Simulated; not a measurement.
Final energies of [GeI]+ in kcal/mol relative to the state "singlet", each level at its own relaxed geometry (unnamed code in def2-TZVP with def2 ECPs; correlated levels with the program's default frozen cores; open shells unrestricted; singlets unrestricted at r2SCANh, unrestricted at CAM-B3LYP, restricted at MP2, restricted at CCSD(T)). A few starts can't show that the lowest structure is among them.

The multiplicity alone is fixed; the levels may sit in different spatial states of the open shells.

CCSD(T) started from a stationary point reached with r2SCANh/def2-TZVP with def2 ECPs; MP2 started from a stationary point reached with r2SCANh/def2-TZVP with def2 ECPs, and so inherits that basin.

The structure taken as zero, at frozen-core CCSD(T)/def2-TZVP with def2 ECPs:

```xyz
2

Ge     0.0369    -0.0686    -1.1964
I     -0.0369     0.0686     1.1964
```
Charge +1, spin multiplicity 1.

```
state          ends at CCSD(T) as  r2SCANh  CAM-B3LYP   MP2  CCSD(T)
-------  ------------------------  -------  ---------  ----  -------
triplet  bonds of the start (C∞v)     59.5       57.4  64.8     61.2
singlet  bonds of the start (C∞v)      0.0        0.0   0.0      0.0
```

Frozen orbitals beyond the core potentials: 13. Spin–orbit coupling is left out, which matters for heavy atoms.
